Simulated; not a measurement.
Question: These are the eigenvalues of the occupied orbitals of an atom or ion with whole-number occupations (eV). Calculated with a radial shooting solver on a logarithmic mesh with Libxc functionals: scalar-relativistic Kohn-Sham, PBE, spin-unpolarised, spherical densities, finite nucleus; Fermi nuclear charge, rms radius of each element as measured or else 0.836 A^(1/3) + 0.57 fm.

1s: -139001.8
2s: -26762.38
2p: -21617.40
3s: -6922.714
3p: -5518.130
3d: -4433.056
4s: -1846.586
4p: -1389.084
4d: -975.7701
4f: -555.1036
5s: -432.7871
5p: -286.6163
5d: -145.9816
6s: -72.5129
6p: -39.0602
5f: -19.0378

Which element is it, and in what charge state? The configuration may be excited.

Answer: Z = 99, einsteinium, charge +2: Es2+ in [Rn] 5f11. The list shows which subshells hold electrons but not how many an open one holds; the 1s level, -5108.2 hartree, gives Z - s = 101.1 by -(Z - s)^2/2, which with screening and relativity narrows Z to a few neighbours, and the depths of the outer levels then fix element, charge and occupations together.

The calculation behind this needed 0.13 s of wall time on one thread (processor not recorded).
